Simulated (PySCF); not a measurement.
Isomers of C10H8O, mass 144.058 u with the commonest isotopes. The calculation used PBE0/pcSseg-1 in PySCF (dipole) on a GFN2-xTB geometry, gas phase. One conformer each, none proved a minimum here; rigid rotors.

Question: Order these by radius of gyration √(Σ m r²/M), smallest first.
A. `[cH:1]1[cH:2][cH:3][c:4](-[c:5]2[cH:6][cH:7][o:8][cH:9]2)[cH:10][cH:11]1` with C3–C4–C5–C6 156° (3-phenylfuran)
B. `[CH:1]1=[CH:2][C@@H:3]2[C:4]([c:5]3[cH:6][cH:7][cH:8][o:9]3)=[CH:10][C@H:11]12` with C3–C4–C5–C6 -1°
C. `[CH3:1][C:2]#[C:3][C:4]#[C:5][CH2:6][c:7]1[cH:8][cH:9][cH:10][o:11]1` with C5–C6–C7–C8 62°
D. `[CH:1]#[C:2][C:3]1=[CH:4]/[C:5](=[CH:6]/[C:7]([CH3:8])=[O:9])[C:10]1=[CH2:11]` with C5–C6–C7–C8 178°
E. `[CH:1]#[C:2][c:3]1[cH:4][cH:5][cH:6][cH:7][c:8]1[C:9]([CH3:10])=[O:11]` with C7–C8–C9–C10 -150°
F. `[cH:1]1[cH:2][cH:3][c:4](-[c:5]2[cH:6][cH:7][cH:8][o:9]2)[cH:10][cH:11]1` with C3–C4–C5–C6 180°

Answer: E (2.299 Å), B (2.395 Å), F (2.440 Å), A (2.481 Å), D (2.697 Å), C (3.160 Å).

Question: Order these by rotational constant B, largest first.
A. `[CH3:1][C:2]#[C:3][C:4]#[C:5][CH2:6][c:7]1[cH:8][cH:9][cH:10][o:11]1` with C5–C6–C7–C8 62°
B. `[CH:1]#[C:2][C:3]1=[CH:4]/[C:5](=[CH:6]/[C:7]([CH3:8])=[O:9])[C:10]1=[CH2:11]` with C5–C6–C7–C8 178°
C. `[cH:1]1[cH:2][cH:3][c:4](-[c:5]2[cH:6][cH:7][o:8][cH:9]2)[cH:10][cH:11]1` with C3–C4–C5–C6 156° (3-phenylfuran)
D. `[CH:1]1=[CH:2][C@@H:3]2[C:4]([c:5]3[cH:6][cH:7][cH:8][o:9]3)=[CH:10][C@H:11]12` with C3–C4–C5–C6 -1°
E. `[CH:1]#[C:2][c:3]1[cH:4][cH:5][cH:6][cH:7][c:8]1[C:9]([CH3:10])=[O:11]` with C7–C8–C9–C10 -150°

Answer: E (1169 MHz), D (711.1 MHz), C (671.5 MHz), B (558.7 MHz), A (381.9 MHz).

Question: Order these by rotational constant A, largest first.
A. `[CH:1]#[C:2][C:3]1=[CH:4]/[C:5](=[CH:6]/[C:7]([CH3:8])=[O:9])[C:10]1=[CH2:11]` with C5–C6–C7–C8 178°
B. `[cH:1]1[cH:2][cH:3][c:4](-[c:5]2[cH:6][cH:7][o:8][cH:9]2)[cH:10][cH:11]1` with C3–C4–C5–C6 156° (3-phenylfuran)
C. `[CH3:1][C:2]#[C:3][C:4]#[C:5][CH2:6][c:7]1[cH:8][cH:9][cH:10][o:11]1` with C5–C6–C7–C8 62°
D. `[CH:1]#[C:2][c:3]1[cH:4][cH:5][cH:6][cH:7][c:8]1[C:9]([CH3:10])=[O:11]` with C7–C8–C9–C10 -150°

Answer: B (3606 MHz), A (3482 MHz), C (3172 MHz), D (1477 MHz).

```json
{"SMILES": "C#CC1=C/C(=C/C(C)=O)C1=C", "point group": "near Cs", "Ia (u·Å²)": "145.13", "Ib (u·Å²)": "904.60", "Ic (u·Å²)": "1046.44", "κ": "-0.95", "μa (D)": "1.30", "μb (D)": "2.64", "μc (D)": "0.07"}
{"SMILES": "C1=C[C@@H]2C(c3ccco3)=C[C@H]12", "point group": "C1", "Ia (u·Å²)": "144.41", "Ib (u·Å²)": "710.71", "Ic (u·Å²)": "798.03", "κ": "-0.95", "μa (D)": "0.36", "μb (D)": "0.59", "μc (D)": "0.00"}
{"SMILES": "C#Cc1ccccc1C(C)=O", "point group": "C1", "Ia (u·Å²)": "342.08", "Ib (u·Å²)": "432.16", "Ic (u·Å²)": "748.63", "κ": "0.23", "μa (D)": "1.44", "μb (D)": "2.38", "μc (D)": "1.12"}
{"SMILES": "c1ccc(-c2ccoc2)cc1", "point group": "C1", "Ia (u·Å²)": "140.15", "Ib (u·Å²)": "752.66", "Ic (u·Å²)": "880.92", "κ": "-0.94", "μa (D)": "0.30", "μb (D)": "0.37", "μc (D)": "0.08"}
{"SMILES": "c1ccc(-c2ccco2)cc1", "point group": "Cs", "Ia (u·Å²)": "141.35", "Ib (u·Å²)": "716.50", "Ic (u·Å²)": "857.85", "κ": "-0.92", "μa (D)": "0.38", "μb (D)": "0.47", "μc (D)": "0.00"}
{"SMILES": "CC#CC#CCc1ccco1", "point group": "C1", "Ia (u·Å²)": "159.33", "Ib (u·Å²)": "1323.39", "Ic (u·Å²)": "1394.52", "κ": "-0.99", "μa (D)": "0.51", "μb (D)": "0.51", "μc (D)": "0.38"}
```

Time and hardware: 6 timed runs behind this (PBE0/pcSseg-1 NMR shielding; inputs of 19 atoms) took 38 s to 1.8 min of wall time each (median 46 s), on one thread of Arm Neoverse V1 or Intel Xeon Platinum 8488C (where recorded). Some hosts were shared with other jobs, which can slow a run.
